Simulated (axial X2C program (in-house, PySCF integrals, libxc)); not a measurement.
# Curves of LrNC⁺ from open-shell CI on d0 s1 p(π)0

Computed with an axial X2C code built on PySCF integrals: two-component X2C with atomic mean-field Coulomb and Gaunt terms, basis Lr dyall-v3z, N dyall-v3z, C dyall-v3z (cores contracted in-house). Orbitals come from Hartree–Fock averaged over the configuration Lr d0 s1 p(π)0; CI then distributes these electrons over the d, s, p(π) shells of Lr.

Scan along the Lr–N bond with NC moving as one mass, its bond held at 1.170 Å; masses Lr 262.110 u, N 14.003 u, C 12.000 u. Energies in cm⁻¹ from the lowest point; levels are followed by energy order within each Ω. Lowest level at 2.102 Å: 100% s1.

```json
{"R (Å)": "1.955", "(1)Ω=1/2": "2080", "(1)Ω=3/2": "21463", "(2)Ω=1/2": "23740", "(1)Ω=5/2": "24008"}
{"R (Å)": "2.028", "(1)Ω=1/2": "468", "(1)Ω=3/2": "19731", "(2)Ω=1/2": "21876", "(1)Ω=5/2": "22334"}
{"R (Å)": "2.102", "(1)Ω=1/2": "0", "(1)Ω=3/2": "19157", "(2)Ω=1/2": "21182", "(1)Ω=5/2": "21818"}
{"R (Å)": "2.186", "(1)Ω=1/2": "515", "(1)Ω=3/2": "19567", "(2)Ω=1/2": "21475", "(1)Ω=5/2": "22294"}
{"R (Å)": "2.270", "(1)Ω=1/2": "1825", "(1)Ω=3/2": "20787", "(2)Ω=1/2": "22594", "(1)Ω=5/2": "23577"}
{"R (Å)": "2.365", "(1)Ω=1/2": "3954", "(1)Ω=3/2": "22829", "(2)Ω=1/2": "24539", "(1)Ω=5/2": "25687"}
{"R (Å)": "2.480", "(1)Ω=1/2": "7097", "(1)Ω=3/2": "25886", "(2)Ω=1/2": "27496", "(1)Ω=5/2": "28821"}
```

**Question.** Fit the curves (1)Ω=1/2, (1)Ω=3/2, (2)Ω=1/2, (1)Ω=5/2 near their minima.

**Answer.** From the open-shell CI curves, Te from the lowest:

| level | Te (cm⁻¹) | Re (Å) | ωe (cm⁻¹) |
| --- | --- | --- | --- |
| (1)Ω=1/2 | 0 | 2.101 | 476.7 |
| (1)Ω=3/2 | 19152 | 2.109 | 472.1 |
| (2)Ω=1/2 | 21160 | 2.119 | 467.1 |
| (1)Ω=5/2 | 21818 | 2.104 | 476.6 |

Without dynamic correlation distances can be off by several hundredths of an Å (long for ionic bonds, short for multiple bonds) and the wavenumbers are rough.

Dynamic correlation is missing, so gaps between terms are too wide and other configurations may lie lower; the lowest level listed is that of this model, not necessarily the ground state. For d shells the ligand-field splittings (σ, π, δ) and their order can be off by a thousand cm⁻¹ or more. At most 6 roots were kept for each Ω > 0 (twice that for Ω = 0) within 3.2 eV of the lowest, so higher up levels can be missing between those listed; levels with Ω > 0 are doubly degenerate and listed once, Ω = 0 levels singly. States that fill the shells left empty in the average are placed too high. The molecule was held linear; bending was not examined.

Timing: 9 timed runs behind this (inputs of 3 atoms) needed 3 to 63 s of wall time each (median 5.4 s), on one thread of Arm Neoverse V1. The hosts were shared, so the times are rough.
